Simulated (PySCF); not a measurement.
# A failing input for F3Ir

```python
from pyscf import gto, scf, mp

mol = gto.M(
    atom='Ir 0 0 -0.0363; F 1.8136 0 0.1418; F -0.9068 1.5707 0.1418; F -0.9068 -1.5706 0.1418',
    basis='lanl2dz',
    charge=0,
    spin=0,
    verbose=4,
)
mf = scf.RHF(mol)
mf.level_shift = 0.3
mf.kernel()
mp.MP2(mf, frozen=3).kernel()
mf.dip_moment()
print('orbital energies (hartree):', mf.mo_energy[..., max(0, mol.nelec[1]-3):mol.nelec[0]+3].round(4))
```

```bash
$ OMP_NUM_THREADS=1 python input.py
```

The log, shortened:

```
PySCF version 2.14.0

[INPUT] Symbol           X                Y                Z      unit          X                Y                Z       unit  Magmom
[INPUT]  1 Ir     0.000000000000   0.000000000000  -0.036300000000 AA    0.000000000000   0.000000000000  -0.068597058322 Bohr   0.0
[INPUT]  2 F      1.813600000000   0.000000000000   0.141800000000 AA    3.427207299511   0.000000000000   0.267963164463 Bohr   0.0
[INPUT]  3 F     -0.906800000000   1.570700000000   0.141800000000 AA   -1.713603649756   2.968192823854   0.267963164463 Bohr   0.0
[INPUT]  4 F     -0.906800000000  -1.570600000000   0.141800000000 AA   -1.713603649756  -2.968003851242   0.267963164463 Bohr   0.0

nuclear repulsion = 644.642954971532
number of shells = 22
number of NR pGTOs = 113
number of NR cGTOs = 49
basis = lanl2dz
ecp = {}

WARN: ECP not specified. The basis set lanl2dz include an ECP. Recommended ECP: LANL2DZ.

******** <class 'pyscf.scf.hf.RHF'> ********
method = RHF
initial guess = minao
damping factor = 0
level_shift factor = 0.3
DIIS = <class 'pyscf.scf.diis.CDIIS'>
SCF conv_tol = 1e-09
SCF max_cycles = 50
Initial guess from minao.
init E= -1311.89042545855
RuntimeError: Failed to assign mo_occ. Nocc (52) > Nmo (49)
```

Q: Which setting is at fault, why, and what does a mended input give?

A: The core potential (off): this valence basis has no functions for the core electrons, which the core potential should remove. With this edit
```diff
+     ecp={'Ir': 'lanl2dz'},
```
the run finishes: E(SCF) = -402.084223 Eh, E(MP2) − E(SCF) = -0.50657 Eh, μ(SCF) = 1.21 D.
